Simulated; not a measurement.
Reactions of `Br[SiH]1[NH][AlH]1`.

Program: an electronic-structure code. Geometries: PBE0-D4/def2-TZVP. ΔE: electronic, gas phase. CCSD(T)/CBS is the MP2 limit (def2-TZVPP, def2-QZVPP) plus CCSD(T) − MP2 in def2-TZVPP, frozen cores. This one scheme is used for every species, atoms too. Functionals use def2-TZVPP. No spin–orbit coupling; open shells (•) take unrestricted orbitals. Spin–orbit coupling would lower the free atoms: a little for Al, Si; clearly for Br. Bonds to Br, Se are less sure, by a few kJ/mol each and by 10 to 20 or more in all where they break to atoms, as the def2 sets lack core-valence functions. Scalar relativity is left out up to krypton. Each species was taken in one conformer, which may not be the lowest.

```json
{"reaction": "`Br[SiH]1[NH][AlH]1` + `C=C(Cl)[SeH]` → `[SeH][SiH]1[NH][AlH]1` + `C=C(Cl)Br`", "CCSD(T)/def2-SVP (kcal/mol)": "12.5", "ωB97X-V (kcal/mol)": "12.7"}
{"reaction": "`Br[SiH]1[NH][AlH]1` + H₂Se → `[SeH][SiH]1[NH][AlH]1` + HBr", "CCSD(T)/def2-SVP (kcal/mol)": "7.8", "ωB97X-V (kcal/mol)": "8.6"}
{"reaction": "`Br[SiH]1[NH][AlH]1` → `[Br][Al]1[NH][SiH2]1`", "CCSD(T)/def2-SVP (kcal/mol)": "-14.6", "ωB97X-V (kcal/mol)": "-11.6"}
{"reaction": "`Br[SiH]1[NH][AlH]1` → Al• + Br• + 3 H• + N• + Si•", "CCSD(T)/def2-SVP (kcal/mol)": "447.3", "ωB97X-V (kcal/mol)": "499.0"}
{"reaction": "`Br[SiH]1[NH][AlH]1` + CH₄ → `C[SiH]1[NH][AlH]1` + HBr", "CCSD(T)/def2-SVP (kcal/mol)": "26.3", "ωB97X-V (kcal/mol)": "27.6"}
{"reaction": "`Br[SiH]1[NH][AlH]1` + H₂O → `O[SiH]1[NH][AlH]1` + HBr", "CCSD(T)/def2-SVP (kcal/mol)": "1.8", "ωB97X-V (kcal/mol)": "1.7"}
{"reaction": "`Br[SiH]1[NH][AlH]1` + H₂ → `[NH]1[AlH][SiH2]1` + HBr", "CCSD(T)/def2-SVP (kcal/mol)": "16.7", "ωB97X-V (kcal/mol)": "21.1"}
```

Q: Give the CCSD(T)/CBS values in the same order. (An estimate is asked.)

A: the program gave: 12.6, 7.9, -11.9, 497.1, 28.2, 3.1, 22.4 kcal/mol.

Largest T1 diagnostic: 0.018, for Al•.

Wall-clock times of runs on species here (2 to 10 atoms): CCSD(T)/def2-SVP single point (13 runs), 0.1 to 6 s each; PBE0-D4/def2-TZVPP single point (13 runs), 0.05 to 5 s each; wB97X-V/def2-TZVPP single point (13 runs), 0.15 to 13 s each; PBE0-D4/def2-TZVP relaxation (13 runs), 0.15 to 38 s each; CCSD(T)/def2-TZVPP single point (13 runs), 0.1 s to 1.9 min each; PBE0-D4/def2-TZVP vibrational analysis (13 runs), 0.15 s to 2.8 min each. They ran on 2 to 4 threads of various AMD EPYC, Arm Neoverse and Intel Xeon processors (where recorded). Some hosts were shared with other jobs. The program was a development build.
